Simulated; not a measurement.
Reactions of C2HF3Hf (`C#[C][Hf]([F])([F])[F]`).

Calculated with an electronic-structure code (gas phase, PBE0-D4/def2-TZVP geometries, no zero-point term in ΔE). CCSD(T)/CBS is the MP2 limit (def2-TZVPP, def2-QZVPP) plus CCSD(T) − MP2 in def2-TZVPP, frozen cores. This one scheme is used for every species. def2 core potentials past Kr. For Hf, Mg, Se outer-core shells are correlated without core-valence functions, which leaves a few kJ/mol of doubt a bond. Scalar relativity is left out up to krypton. One conformer a species, not always the lowest.

Task: Order these by ΔE at CCSD(T)/CBS, lowest first. (Best estimate.)
A. `C#[C][Hf]([F])([F])[F]` + `OCC(F)(F)F` → `FC(F)(F)C[O][Hf]([F])([F])[F]` + `C#C`
B. `C#[C][Hf]([F])([F])[F]` + `[OH][MgH]` → `C#[C][Hf]([OH])([F])[F]` + `[F][MgH]`
C. `C#[C][Hf]([F])([F])[F]` + `ClB(Cl)[SeH]` → `[F][Hf]([F])([F])[SeH]` + `C#CB(Cl)Cl`
D. `C#[C][Hf]([F])([F])[F]` + `BN(C)CC` → `CC[N](C)[Hf]([F])([F])[F]` + `BC#C`

Result: A (-105.2 kJ/mol), C (-43.0 kJ/mol), B (-20.4 kJ/mol), D (+66.3 kJ/mol).

Largest T1 diagnostic: 0.016, for `C#[C][Hf]([F])([F])[F]`.

Wall-clock times of runs on species here: PBE0-D4/def2-TZVP vibrational analysis (12 runs), 4.2 s to 17 min each. They ran on 2 to 4 threads of various AMD EPYC, Arm Neoverse and Intel Xeon processors (where recorded), plus one NVIDIA H100 GPU for 2 of the runs. Some shared hosts and GPUs; development build.
